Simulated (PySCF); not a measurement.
AlF2HSe. Atoms are numbered in the order given.

```xyz
5

Al    -0.0020    -0.9816     0.0000
F     -1.4128    -1.8442     0.0000
F      1.4357    -1.8015     0.0000
Se    -0.0472     1.3013     0.0000
H      1.4255     1.3275     0.0000
```
Charge 0, spin multiplicity 1.

The structure is a stationary point at r2SCAN-D4/def2-SVP. Other conformers were not sampled.

Calculation: ωB97X/def2-TZVPD in PySCF.

Atomic charges (e):

```json
[
 {"atom": "Al1", "meta-Löwdin": "[?]", "IAO": "1.33"},
 {"atom": "F2", "meta-Löwdin": "[?]", "IAO": "-0.57"},
 {"atom": "F3", "meta-Löwdin": "[?]", "IAO": "-0.57"},
 {"atom": "Se4", "meta-Löwdin": "[?]", "IAO": "-0.26"},
 {"atom": "H5", "meta-Löwdin": "[?]", "IAO": "0.07"}
]
```

Task: Fill in the missing entries. (The exact figures need the calculation; the answer reports its results.)

Result: 
- Al1, meta-Löwdin: 1.25
- F2, meta-Löwdin: -0.55
- F3, meta-Löwdin: -0.55
- Se4, meta-Löwdin: -0.24
- H5, meta-Löwdin: 0.08
